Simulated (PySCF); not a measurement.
C4H9NO2.
Z-matrix (Å and degrees, PBE0-D3(BJ)/def2-SVP geometry), rows numbered from 1:
```
C 
C   1  1.5213
C   2  1.5261  1  114.70
C   3  1.5185  2  114.52  1    56.84
N   4  1.4957  3  110.30  2    57.06
O   5  1.2093  4  117.67  3  -118.61
O   5  1.2091  4  116.65  3    60.46
H   1  1.1025  2  111.50  3    54.52
H   1  1.1010  2  111.67  3   -66.44
H   1  1.1000  2  110.94  3   174.34
H   2  1.1042  1  109.61  3   122.94
H   2  1.1023  1  109.92  3  -121.69
H   3  1.1008  2  109.85  1   178.98
H   3  1.1035  2  110.20  1   -63.58
H   4  1.0958  3  113.35  2   -61.67
H   4  1.0990  3  111.20  2   174.11
```

Level of theory: PySCF 2.14.0, PBE0-D3(BJ)/def2-SVP geometry optimisation, gas phase.

Masses are those of the commonest isotopes; rigid-rotor values at the optimised geometry. The values belong to one conformer with, in the numbering `[CH3:1][CH2:2][CH2:3][CH2:4][N+:5](=[O:6])[O-:7]`, C1–C2–C3–C4 57°, C2–C3–C4–N5 57°, C3–C4–N5–O6 -119°.

Problem. Give the principal moments of inertia and the rotational constants in GHz.

Solution. Ia = 119.52, Ib = 272.78, Ic = 314.57 u·Å²; 505379 MHz·u·Å²/I gives 4228, 1853 and 1607 MHz, that is A = 4.2283, B = 1.8527, C = 1.6066 GHz.

Problem. What kind of rotor is it?

Solution. An asymmetric top; Ray's κ = -0.812.

Problem. Is it planar, by Δ = Ic − Ia − Ib?

Solution. Not planar: Δ = Ic − Ia − Ib = -77.73 u·Å². For a rigid frame Δ = −2 Σ m c², so Σ m c² = 38.87 u·Å² lies off the ab plane: 11.53 from hydrogen and 27.34 from heavier atoms. The atom farthest from that plane is 1.67 Å away.

Problem. Give the other two planar moments, Paa and Pbb, and the rms extents of the mass along the axes.

Solution. Paa = Σ m a² = (Ib + Ic − Ia)/2 = 233.91 and Pbb = Σ m b² = (Ia + Ic − Ib)/2 = 80.66 u·Å². With the mass M = 103.06 u, the rms extents √(P/M) along a, b and c are 1.51, 0.88, 0.61 Å.

Problem. Give the coordinates in the principal-axis frame, origin at the centre of mass.

Solution. The sense of each axis is arbitrary; atoms in the order of the calculation.
| atom | mass (u) | a (Å) | b (Å) | c (Å) |
| --- | --- | --- | --- | --- |
| C1 | 12.000 | -2.274 | 0.950 | 0.014 |
| C2 | 12.000 | -1.657 | -0.274 | 0.673 |
| C3 | 12.000 | -0.874 | -1.181 | -0.274 |
| C4 | 12.000 | 0.253 | -0.489 | -1.020 |
| N5 | 14.003 | 1.209 | 0.135 | -0.055 |
| O6 | 15.995 | 1.352 | 1.335 | -0.102 |
| O7 | 15.995 | 1.761 | -0.611 | 0.721 |
| H8 | 1.008 | -2.908 | 0.672 | -0.843 |
| H9 | 1.008 | -1.504 | 1.651 | -0.344 |
| H10 | 1.008 | -2.904 | 1.504 | 0.726 |
| H11 | 1.008 | -0.994 | 0.042 | 1.497 |
| H12 | 1.008 | -2.444 | -0.882 | 1.148 |
| H13 | 1.008 | -0.449 | -2.028 | 0.287 |
| H14 | 1.008 | -1.548 | -1.607 | -1.036 |
| H15 | 1.008 | -0.092 | 0.322 | -1.672 |
| H16 | 1.008 | 0.843 | -1.209 | -1.604 |

Problem. Where do the levels up to J = 4 lie, in cm⁻¹?

Solution. Above 0(0,0):
J = 1: 1(0,1) 0.1154, 1(1,1) 0.1946, 1(1,0) 0.2028
J = 2: 2(0,2) 0.3456, 2(1,2) 0.4172, 2(1,1) 0.4418, 2(2,1) 0.6795, 2(2,0) 0.6802
J = 3: 3(0,3) 0.6893, 3(1,3) 0.7507, 3(1,2) 0.7999, 3(2,2) 1.0257, 3(2,1) 1.0287, 3(3,1) 1.4428, 3(3,0) 1.4428
J = 4: 4(0,4) 1.1450, 4(1,4) 1.1947, 4(1,3) 1.2766, 4(2,3) 1.4868, 4(2,2) 1.4957, 4(3,2) 1.9055, 4(3,1) 1.9057, 4(4,1) 2.4879, 4(4,0) 2.4879
Those of J = 1 are B + C, A + C and A + B.

Problem. Predict some low-J microwave lines.

Solution. The dipole components are |μa| = 2.55 D, |μb| = 1.49 D, |μc| = 1.92 D. Intensities carry the squares of the components, which stand as 1.00 : 0.34 : 0.57 (a : b : c). Some lines, for components of 0.1 D or more:

```
type  branch         J(Ka,Kc)    MHz  lower level (cm⁻¹)
   a       Q  2(1,1) ← 2(1,2)    738               0.417
   b       R  4(2,2) ← 3(3,1)   1585               1.443
   b       R  1(1,1) ← 0(0,0)   5835               0.000
   c       Q  4(2,3) ← 4(1,3)   6302               1.277
   a       R  2(1,2) ← 1(1,1)   6672               0.195
   a       R  2(0,2) ← 1(0,1)   6900               0.115
   c       Q  2(2,1) ← 2(1,1)   7127               0.442
   b       R  3(0,3) ← 2(1,2)   8158               0.417
   a       R  3(1,3) ← 2(1,2)   9998               0.417
   a       R  3(1,2) ← 2(1,1)  10735               0.442
   c       Q  4(3,2) ← 4(2,2)  12286               1.496
   b       Q  4(3,1) ← 4(2,2)  12292               1.496
   c       Q  3(3,1) ← 3(2,1)  12414               1.029
   b       Q  3(3,1) ← 3(2,2)  12504               1.026
   a       R  4(1,3) ← 3(1,2)  14291               0.800
   c       R  2(2,0) ← 1(1,0)  14310               0.203
   b       Q  4(4,1) ← 4(3,2)  17460               1.906
   b       R  4(2,2) ← 3(1,3)  22334               0.751
   b       R  4(3,2) ← 3(2,1)  26285               1.029
   b       R  4(4,1) ← 3(3,0)  31330               1.443
   b       R  4(4,0) ← 3(3,1)  31331               1.443
```

Whether it is a minimum is left open (no frequencies). Constants of a rigid frame at the computed geometry: no zero-point averaging, no centrifugal distortion. A rigid rotor knows nothing of internal rotation, which can split or shift real lines. Quadrupole hyperfine structure (14N) is left out.

Run time: the PBE0-D3(BJ)/def2-SVP geometry optimisation behind this (16 atoms in its input) took 96 s on one thread (processor not recorded).
